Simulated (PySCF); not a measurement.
# Y(OCH3)3(H2O) at several levels of theory

Computed with PySCF 2.14.0 (density fitting, no spin-orbit coupling) at the geometry relaxed with PBE0:

```xyz
19
Y(OCH3)3(H2O) (singlet)
Y     0.0547   -0.0547   -0.1403
O     0.9483    1.5286    0.8192
C     1.7018    2.4515    1.5068
H     2.5122    2.8838    0.8843
H     1.0928    3.3056    1.8721
H     2.1906    2.0147    2.4021
O    -1.5286   -0.9483    0.8192
C    -2.4515   -1.7018    1.5068
H    -2.8838   -2.5122    0.8843
H    -2.0147   -2.1906    2.4021
H    -3.3056   -1.0928    1.8721
O     1.1327   -1.1327   -1.5036
C     1.8976   -1.8976   -2.3528
H     1.6806   -1.6806   -3.4183
H     2.9840   -1.7248   -2.2107
H     1.7248   -2.9840   -2.2107
O    -1.5457    1.5457   -0.9382
H    -1.2888    2.3803   -0.5207
H    -2.3803    1.2888   -0.5207
```

```
level                                                          basis    state  HOMO (eV)  gap (eV)  charge on Y1 (e)  dipole about the centre of mass (D)  largest force component (eV/Å)
 PBE0      Y def2-SVP with ECP28, O def2-SVP, C def2-SVP, H def2-SVP  singlet      -6.65      6.02              1.00                                 3.25                            0.03
 PBE0  Y def2-TZVP with ECP28, O def2-TZVP, C def2-TZVP, H def2-TZVP  singlet      -6.82      5.97              1.40                                 3.17                            0.37
```

Charges are Mulliken's, which hang on the basis. The relaxation used the grid (50, 194), these runs (75, 302) or, all-electron (x2c bases, spin-free X2C Hamiltonian), (99, 590).

Q: A further run in the first row's basis gives HOMO (eV) -9.05, gap (eV) 10.24, charge on Y1 (e) 1.00, dipole about the centre of mass (D) 3.28, largest force component (eV/Å) 0.18. Which level was it?
A. BLYP
B. wB97X

A: B. The others give HOMO -5.01 eV (BLYP).

In the first row's basis the gap widens with exact exchange: 3.6 eV for BLYP (none); 6.0 eV for PBE0 (a fixed share); 10.2 eV for wB97X (rising or full at long range).

No frequency check is given that shows the relaxed geometry to be a minimum, and it was reached by following one of several unstable modes of a saddle point.

Cost: 4 timed runs behind this (inputs of 19 atoms) needed 12 to 50 s of wall time each, on 4 threads of Arm Neoverse V1. The hosts were shared with other jobs, which can slow a run.
